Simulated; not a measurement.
Kinetic energies: the exact non-interacting value of the Kohn-Sham orbitals and orbital-free approximations, as 100 (|E| - |E exact|)/|E exact|, negative where the magnitude is too small. Species: Al+ [Ne] 3s2; Mo19+ [Ar] 3d5; At2+ [Hg] 6p3. Method: non-relativistic Kohn-Sham, LDA (Slater exchange, Perdew-Wang correlation), spin-polarised, spherical densities, point nucleus; computed with a radial shooting solver on a logarithmic mesh with Libxc functionals. Every spin shell is full or empty, so the densities are truly spherical. Functionals are evaluated on that one density, not self-consistently.

exact (hartree): Al+ 240.464; Mo19+ 3783.59; At2+ 21254.0
Thomas-Fermi: Al+ -7.74; Mo19+ -5.96; At2+ -4.51
von Weizsacker: Al+ -35.38; Mo19+ -53.20; At2+ -65.34
LC94: Al+ +0.10; Mo19+ -0.02; At2+ +0.03
APBEK: Al+ +0.23; Mo19+ +0.04; At2+ +0.06
revAPBEK: Al+ +0.64; Mo19+ +0.27; At2+ +0.19
Perdew 92: Al+ -0.55; Mo19+ -0.75; At2+ -0.66
Pearson: Al+ -1.86; Mo19+ -1.19; At2+ -0.81
PG1: Al+ +26.90; Mo19+ +17.59; At2+ +12.11
DePristo-Kress: Al+ -0.06; Mo19+ -0.13; At2+ -0.19

Time and hardware: 3 timed runs behind this took 0.13 to 0.33 s of wall time each, on one thread (processor not recorded).
